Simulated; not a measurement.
Compare A (`[SiH3]OC1=CC1`) with its isomer B (`O=C1CC[SiH2]1`).

Isolated molecules relaxed with PBE0-D4/def2-TZVP; ΔE leaves out vibrations. CBS: MP2 limit from def2 TZ/QZ plus the TZ coupled-cluster correction, frozen cores. DFT in def2-TZVPP. B3LYP here is the variant with VWN-RPA as its local correlation; programs differ in this. Each species was taken in one conformer, which may not be the lowest.

(1) Which isomer does CCSD(T)/CBS put lower? Give the gap. (Best estimate.)

(2) Give E(B) − E(A) in kcal/mol with PBE0-D4, HF/def2-TZVPP, B2PLYP, CCSD(T)/def2-TZVPP, MP2/def2-TZVPP, B3LYP, CCSD/def2-TZVPP. (An estimate is asked.)

Largest T1 diagnostic: 0.015.

Results:

(1) The program gave: B, by 23.4 kcal/mol.

(2) The program gave: PBE0-D4 -25.6, HF/def2-TZVPP -19.5, B2PLYP -22.6, CCSD(T)/def2-TZVPP -23.6, MP2/def2-TZVPP -21.7, B3LYP -22.5, CCSD/def2-TZVPP -22.9. None reverses the order clearly.

In def2-TZVPP, CCSD(T) changes the Hartree–Fock value by −4.1 kcal/mol (the triples alone add −0.7 kcal/mol) and MP2 changes it by −2.2 kcal/mol. From PBE to PBE0 (25 % exact exchange), in def2-TZVPP and without D4, E(B) − E(A) moves by +1.1 kcal/mol.

Wall-clock times of runs on species here (11 atoms): PBE0-D4/def2-TZVPP single point (2 runs), 1.9 to 7 s each; PBE0-D4/def2-TZVP vibrational analysis, 2.2 min. They ran on 4 threads of Arm Neoverse V1 or virtual AMD Turin. The hosts were shared, so the times are rough. The program was a development build.
